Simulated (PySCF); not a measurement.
## Shifts of the heteroatoms

Mapped SMILES: `[F:1][c:2]1[cH:3][cH:4][c:5]([Br:6])[cH:7][cH:8]1` (H(Xn): hydrogen on atom n).

No solvent model, equivalent nuclei averaged, a single conformation, relativity neglected. Shieldings: GIAO B97-2/pcSseg-2; B3LYP/pcJ-2 (pcSseg-2 on Br) coupling constants (spin–dipole term only in couplings to heteroatoms); geometry: PBE0-D3(BJ)/def2-TZVP; PySCF.

Task: What are the $^{19}$F shifts?

Result: 
| atoms | environment | σ (ppm) | δ (ppm) |
| --- | --- | --- | --- |
| F1 | aryl fluorine | 294.9 | -116.5 |

Shieldings were converted by a linear fit to measured shifts: $^{19}$F: δ = 163.32 − 0.949σ +9.6 on sp3 carbon (rms 4.2 ppm, 161 shifts, 5.7 ppm with the 8 outliers that the fit left out vs CFCl3, solution or neat liquid). A few per cent of atoms miss by over 2 rms, more outside the fitted compound classes. Couplings are scaled by factors fitted to measured values: $^{3}J$(H,H) × 0.89 (rms 0.5 Hz), $^{1}J$(C,F) × 0.78 (rms 5.7 Hz), $^{2}J$(C,F) × 1.03 (rms 1.6 Hz, 5.1 with 1 outliers), $^{3}J$(C,F) × 1.21 (rms 1.2 Hz); all others are unscaled and can be 10–30 % off.

Couplings (the largest are listed; each averaged over equivalent pairs): $^{1}J$(F1,C2) = -243.0 Hz, $^{2}J$(F1,C3) = 22.2 Hz, $^{3}J$(F1,H(C3)) = 9.1 Hz, $^{3}J$(F1,C4) = 7.4 Hz.

On a 600 MHz spectrometer $^{19}$F resonates near 564.6 MHz, so 1 ppm is 564.6 Hz.

Relativistic effects, spin–orbit coupling among them, are left out; they matter for Br and for the light atoms bonded to it.

Of two timed runs behind this (inputs of 12 atoms), the shorter took 71 s of wall time and the longer 3.5 min, on 2 threads of Intel Xeon at 2.7 GHz. For example: B97-2/pcSseg-2 NMR shielding, 71 s. The hosts were shared, so the times are rough.
